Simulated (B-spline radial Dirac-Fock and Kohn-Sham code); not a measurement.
# Compton profile of Mt

System: atomic meitnerium, configuration [Rn] 5f14 6d7 7s2 (predicted ground configuration).

Method: the impulse approximation on Dirac-Fock orbitals of the configuration average with a finite nucleus. Computed with an atomic code on a B-spline grid. pz is in atomic units of momentum; subshell profiles are per electron, for a selection of subshells; open shells are spread over both j values by their weights.

```tsv
pz	J total	J 3d3/2	J 5p1/2	J 5d3/2	J 7s1/2
0	12.84	0.0195	0.107	0.0999	1.20
0.1	12.69	0.0195	0.107	0.0999	1.12
0.2	12.28	0.0195	0.107	0.0999	0.928
0.3	11.75	0.0195	0.107	0.0999	0.681
0.4	11.22	0.0195	0.107	0.0999	0.450
0.5	10.76	0.0195	0.107	0.0999	0.273
0.6	10.37	0.0195	0.107	0.0999	0.158
0.8	9.715	0.0195	0.107	0.0999	0.0646
1	9.057	0.0195	0.107	0.0998	0.0512
1.2	8.357	0.0195	0.106	0.0997	0.0504
1.4	7.665	0.0195	0.105	0.0994	0.0444
1.6	7.037	0.0195	0.103	0.0990	0.0343
1.8	6.503	0.0195	0.101	0.0982	0.0239
2	6.068	0.0195	0.0983	0.0971	0.0156
2.5	5.313	0.0195	0.0890	0.0922	0.00572
3	4.796	0.0195	0.0767	0.0839	0.00427
4	3.846	0.0195	0.0490	0.0599	0.00343
5	2.971	0.0195	0.0265	0.0351	0.00146
7	1.945	0.0194	0.0100	0.00898	0.000544
10	1.309	0.0190	0.00844	0.00528	0.000262
15	0.7044	0.0168	0.00180	0.00208	7.28e-05
20	0.4122	0.0128	0.00102	0.000512	3.91e-05
30	0.1723	0.00544	0.000405	0.000373	6.95e-06
40	0.08600	0.00191	8.08e-05	0.000173	5.35e-06
60	0.02936	0.000237	5.34e-05	2.34e-05	< 1e-6
100	0.007612	8.47e-06	1.62e-05	< 1e-6	< 1e-6
```

J(0) = 12.84. The 7s1/2 subshell gives the largest part, 19 %.

Mean momentum ⟨p⟩ by subshell (a.u.): 1s1/2 163, 2s1/2 57.5, 2p1/2 73.4, 2p3/2 50.6, 3s1/2 27.1, 3p1/2 32.2, 3p3/2 25.5, 3d3/2 30.5, 3d5/2 28.9, 4s1/2 14.6, 4p1/2 16.5, 4p3/2 13.8, 4d3/2 15.6, 4d5/2 14.9, 4f5/2 16.7, 4f7/2 16.4, 5s1/2 7.79, 5p1/2 8.44, 5p3/2 7.14, 5d3/2 7.49, 5d5/2 7.16, 5f5/2 6.70, 5f7/2 6.53, 6s1/2 3.55, 6p1/2 3.65, 6p3/2 2.83, 6d3/2 2.27, 6d5/2 2.06, 7s1/2 1.00.
